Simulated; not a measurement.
## Nudged elastic band run: GaH3O

input.yaml

```yaml
crystal:
  periodic: [false, false, false]
  atoms:
    - { symbol: Ga, position_ang: [0.484456, -0.002361, 0.022763] }
    - { symbol: O, position_ang: [0.779844, -0.154642, 1.776409] }
    - { symbol: H, position_ang: [-0.010135, -0.237742, 2.319344] }
    - { symbol: H, position_ang: [1.793069, 0.128051, -0.813817] }
    - { symbol: H, position_ang: [-1.001933, -0.014707, -0.476299] }
basis:
  gaussian: { orbitals: def2-SVP }
hamiltonian:
  xc: pbe0
neb:
  order_check: false
  images: 9
  f_tol: 0.05
  max_iterations: 60
  final_atoms:
    - { symbol: Ga, position_ang: [-0.09722855, 0.23819938, -1.00111436] }
    - { symbol: O, position_ang: [1.03455358, 0.10162557, 1.01090857] }
    - { symbol: H, position_ang: [0.55051623, -0.34546973, 1.71480485] }
    - { symbol: H, position_ang: [1.95515612, -0.17680162, 1.07583275] }
    - { symbol: H, position_ang: [-1.39769637, -0.09895459, 0.02796819] }
  initial_path:
    images:
      - { positions_ang: [[0.484456, -0.002361, 0.022763], [0.779844, -0.154642, 1.776409], [-0.010135, -0.237742, 2.319344], [1.793069, 0.128051, -0.813817], [-1.001933, -0.014707, -0.476299]] }
      - { positions_ang: [[0.38747412, -0.0015666, 0.0183086], [0.88027336, -0.12464439, 1.7255443], [0.06592423, -0.24510689, 2.22794935], [1.78547099, 0.09920493, -0.60597009], [-1.0738417, -0.00928805, -0.53743216]] }
      - { positions_ang: [[0.29049224, -0.00077221, 0.0138542], [0.98070271, -0.09464679, 1.6746796], [0.14198347, -0.25247177, 2.13655471], [1.77787298, 0.07035887, -0.39812318], [-1.14575041, -0.0038691, -0.59856533]] }
      - { positions_ang: [[0.19351036, 2.219e-05, 0.0093998], [1.08113207, -0.06464918, 1.6238149], [0.2180427, -0.25983666, 2.04516006], [1.77027497, 0.0415128, -0.19027627], [-1.21765911, 0.00154986, -0.65969849]] }
      - { positions_ang: [[0.09652848, 0.00081658, 0.0049454], [1.18156143, -0.03465157, 1.5729502], [0.29410194, -0.26720155, 1.95376542], [1.76267696, 0.01266673, 0.01757064], [-1.28956781, 0.00696881, -0.72083165]] }
      - { positions_ang: [[-0.0004534, 0.00161098, 0.000491], [1.28199079, -0.00465397, 1.5220855], [0.37016117, -0.27456644, 1.86237077], [1.75507895, -0.01617933, 0.22541755], [-1.36147651, 0.01238776, -0.78196482]] }
      - { positions_ang: [[-0.01980843, 0.04892866, -0.19983007], [1.23250335, 0.01660194, 1.41985011], [0.40623218, -0.2887471, 1.83285758], [1.79509438, -0.04830379, 0.39550059], [-1.36872049, -0.00988071, -0.61997822]] }
      - { positions_ang: [[-0.03916346, 0.09624634, -0.40015114], [1.1830159, 0.03785785, 1.31761472], [0.44230319, -0.30292775, 1.8033444], [1.83510982, -0.08042825, 0.56558363], [-1.37596446, -0.03214918, -0.45799161]] }
      - { positions_ang: [[-0.05851849, 0.14356402, -0.60047222], [1.13352846, 0.05911376, 1.21537934], [0.4783742, -0.31710841, 1.77383121], [1.87512525, -0.11255271, 0.73566667], [-1.38320843, -0.05441765, -0.29600501]] }
      - { positions_ang: [[-0.07787352, 0.1908817, -0.80079329], [1.08404102, 0.08036966, 1.11314395], [0.51444521, -0.33128907, 1.74431803], [1.91514068, -0.14467717, 0.90574971], [-1.3904524, -0.07668612, -0.13401841]] }
      - { positions_ang: [[-0.09722855, 0.23819938, -1.00111436], [1.03455358, 0.10162557, 1.01090857], [0.55051623, -0.34546973, 1.71480485], [1.95515612, -0.17680162, 1.07583275], [-1.39769637, -0.09895459, 0.02796819]] }
```

Run as:

```bash
$ dft run input.yaml --threads 1 --pin off --max-ram 2048MiB --backend cpu --events-out ev --progress --plain --runs-dir out
```

Output, in part (warnings, iteration lines, the closing report on the highest movable image, with atoms numbered from 0):

```
NEB end point (image 0): max|allowed force component| = 2.553e-2 eV/Å (the criterion of neb.relax_end_points is 1.000e-2)
NEB end point (image 10): max|allowed force component| = 1.717e-2 eV/Å (the criterion of neb.relax_end_points is 1.000e-2)
NEB iter   1: max|band force component| = 6.596e0 eV/Å  barrier→ = 4.7725 eV  barrier← = 3.7832 eV  Δτ_max = 0.2000 Å  (267 SCF iters)
NEB iter   2: max|band force component| = 3.417e0 eV/Å  barrier→ = 3.1599 eV  barrier← = 2.1706 eV  Δτ_max = 0.1959 Å  (258 SCF iters)
NEB iter   3: max|band force component| = 1.518e0 eV/Å  barrier→ = 2.6562 eV  barrier← = 1.6669 eV  Δτ_max = 0.2000 Å  (251 SCF iters)
NEB iter   4: max|band force component| = 8.050e-1 eV/Å  barrier→ = 2.6048 eV  barrier← = 1.6154 eV  Δτ_max = 0.1840 Å  (257 SCF iters)
NEB iter   5: max|band force component| = 6.674e-1 eV/Å  barrier→ = 2.5208 eV  barrier← = 1.5315 eV  Δτ_max = 0.0383 Å  (236 SCF iters)
NEB iter   6: max|band force component| = 6.941e-1 eV/Å  barrier→ = 2.4585 eV  barrier← = 1.4692 eV  Δτ_max = 0.0191 Å  (220 SCF iters)
NEB iter   7: max|band force component| = 1.394e0 eV/Å  barrier→ = 2.4397 eV  barrier← = 1.4504 eV  CI = image 5  Δτ_max = 0.0380 Å  (223 SCF iters)
NEB iter   8: max|band force component| = 1.053e0 eV/Å  barrier→ = 2.5091 eV  barrier← = 1.5198 eV  CI = image 5  Δτ_max = 0.0763 Å  (221 SCF iters)
NEB iter   9: max|band force component| = 2.185e-1 eV/Å  barrier→ = 2.5789 eV  barrier← = 1.5896 eV  CI = image 5  Δτ_max = 0.1500 Å  (226 SCF iters)
NEB iter  10: max|band force component| = 2.229e-1 eV/Å  barrier→ = 2.5762 eV  barrier← = 1.5869 eV  CI = image 5  Δτ_max = 0.1480 Å  (226 SCF iters)
NEB iter  11: max|band force component| = 3.787e-1 eV/Å  barrier→ = 2.5738 eV  barrier← = 1.5845 eV  CI = image 5  Δτ_max = 0.0759 Å  (227 SCF iters)
NEB iter  12: max|band force component| = 4.613e-1 eV/Å  barrier→ = 2.5723 eV  barrier← = 1.5829 eV  CI = image 5  Δτ_max = 0.0765 Å  (225 SCF iters)
NEB iter  13: max|band force component| = 3.805e-1 eV/Å  barrier→ = 2.5718 eV  barrier← = 1.5825 eV  CI = image 5  Δτ_max = 0.0709 Å  (218 SCF iters)
NEB iter  14: max|band force component| = 3.444e-1 eV/Å  barrier→ = 2.5717 eV  barrier← = 1.5823 eV  CI = image 5  Δτ_max = 0.1427 Å  (206 SCF iters)
NEB iter  15: max|band force component| = 1.450e-1 eV/Å  barrier→ = 2.5716 eV  barrier← = 1.5823 eV  CI = image 5  Δτ_max = 0.0216 Å  (200 SCF iters)
NEB iter  16: max|band force component| = 5.106e-2 eV/Å  barrier→ = 2.5716 eV  barrier← = 1.5823 eV  CI = image 5  Δτ_max = 0.0129 Å  (181 SCF iters)
NEB iter  17: max|band force component| = 1.556e-2 eV/Å  barrier→ = 2.5716 eV  barrier← = 1.5823 eV  CI = image 5  Δτ_max = 0.0000 Å  (405 SCF iters)
Total energy: -54454.06079108 eV, -2001.1498237841 hartree
Atom 0 at     0.226771     0.103925    -0.450022 Å, force     0.000325     0.000071     0.000011 eV/Å
Atom 1 at     0.869821     0.148549     1.422320 Å, force    -0.000385    -0.001010    -0.000512 eV/Å
Atom 2 at     0.640848    -0.452469     2.150361 Å, force     0.000386     0.000529     0.000461 eV/Å
Atom 3 at     1.669356    -0.157332     0.302645 Å, force    -0.000105     0.000289     0.000145 eV/Å
Atom 4 at    -1.361495     0.075926    -0.596905 Å, force    -0.000221     0.000120    -0.000105 eV/Å
Dipole moment:    -0.129812    -0.238520     0.073094 e Å
```

It converged. The profile has 2 maxima (images 1, 5) with wells between them (image 2): this band takes more than one step, which may be the mechanism or a detour left from its start path. Neighbouring images differ by up to 1.4 eV, so the band resolves the path poorly. A vibrational analysis at the climbing image gives one clearly imaginary mode, 1429i cm⁻¹: a first-order saddle point. The orbitals stay closed-shell, which can raise the energy where a bond breaks towards radicals; this wasn't checked here.

Final band (atoms are numbered from 1 in the order of the input):

```
image  path coordinate (Å)  energy (eV)  Ga1–H4 (Å)  O2–H4 (Å)
    0                 0.00         0.00        1.56       2.80
    1                 0.64         0.24        1.57       2.81
    2                 1.27         0.16        1.58       3.03
    3                 1.91         0.24        1.56       2.70
    4                 2.55         1.19        1.54       2.06
    5                 3.19         2.57        1.65       1.41
    6                 3.51         1.93        1.84       1.10
    7                 3.83         1.25        2.18       0.98
    8                 4.15         1.07        2.56       0.96
    9                 4.48         1.00        2.81       0.96
   10                 4.80         0.99        2.95       0.96
```

Time of the run: 4.4 min on 1 thread of AMD EPYC 7R43 64-Core Processor (Zen 3), on a shared host, peak memory 0.14 GiB.
